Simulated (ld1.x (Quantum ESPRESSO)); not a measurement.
Logarithmic derivatives: silver (Ag), PAW

ld1.x (Quantum ESPRESSO) 7.5 input, shortened:

```
&input
   title='Ag', zed=47., rel=1, dft='PBE', iswitch=3,
   config='[Kr] 4d10 5s0.5 5p0.5'
 /
 &inputp
   pseudotype=3, lpaw=.true., tm=.true., lloc=-1, rcloc=2.00,
   nlcc=.true., new_core_ps=.true., rcore=1.40,
   which_augfun='BG', rmatch_augfun=1.85
 /
6
5S  1  0   0.50   0.00  1.85  2.25  0.0
5S  1  0   0.00   0.25  1.85  2.25  0.0
5P  2  1   0.50   0.00  3.85  4.15  0.0
5P  2  1   0.00   3.60  3.85  4.15  0.0
4D  3  2  10.00   0.00  2.00  2.25  0.0
4D  3  2   0.00  -0.05  2.00  2.25  0.0
 &test
   configts(1)='4d10 5s0.5 5p0.5'
 /
```

The phase is arctan(r·u′/u) with u = r·R(r), unwrapped; energies in Ry, scanned from -3 to 5 Ry. A pole is an energy at which the radial function vanishes at the test radius. The pseudo phase is shifted by a multiple of π to meet the all-electron one at the reference energy, and phase errors are pseudo minus all-electron; the curves can meet again beyond the range given. Levels narrower than the energy grid can be missing from the lists of poles.

Question: For each channel, where are the poles, and over which energies does the pseudopotential scatter like the atom?

Answer:

```csv
channel,radius (bohr),reference energy (Ry),"poles, all-electron","poles, pseudo",unbroken range about the reference energy with phases within 0.05 rad,phase error 1 Ry above the reference energy (rad)
s,4.51,-0.38,"-0.20, 2.07","-0.20, 0.75, 2.08",below 0.7,-0.003
p,4.51,-0.09,"0.33, 2.72","0.32, 2.69",below 1.0,-0.034
d,4.51,-0.63,"-0.62, 1.27, 3.97","-0.62, 1.27, 3.97",the whole range,-0.000
```

Phases in the s channel:

```
E (Ry)  all-electron   pseudo
 -3.00         1.436    1.436
 -2.76         1.430    1.430
 -2.52         1.422    1.422
 -2.28         1.413    1.413
 -2.04         1.403    1.403
 -1.80         1.389    1.389
 -1.56         1.371    1.371
 -1.32         1.347    1.347
 -1.08         1.308    1.308
 -0.84         1.234    1.234
 -0.60         0.975    0.975
 -0.36        -1.201   -1.201
 -0.12        -1.644   -1.644
  0.12        -1.782   -1.782
  0.36        -1.934   -1.935
  0.60        -2.293   -2.295
  0.84        -3.518   -6.641
  1.08        -4.297   -7.436
  1.32        -4.513   -7.653
  1.56        -4.608   -7.749
  1.80        -4.666   -7.807
  2.04        -4.708   -7.848
  2.28        -4.743   -7.884
  2.52        -4.778   -7.918
  2.76        -4.817   -7.957
  3.00        -4.870   -8.009
  3.24        -4.960   -8.096
  3.48        -5.178   -8.300
  3.72        -6.139   -9.186
  3.96        -7.337  -10.452
  4.20        -7.602  -10.736
  4.44        -7.700  -10.838
  4.68        -7.752  -10.892
  4.92        -7.786  -10.927
```

Run time: the run behind this took 2.5 s on one thread (processor not recorded).
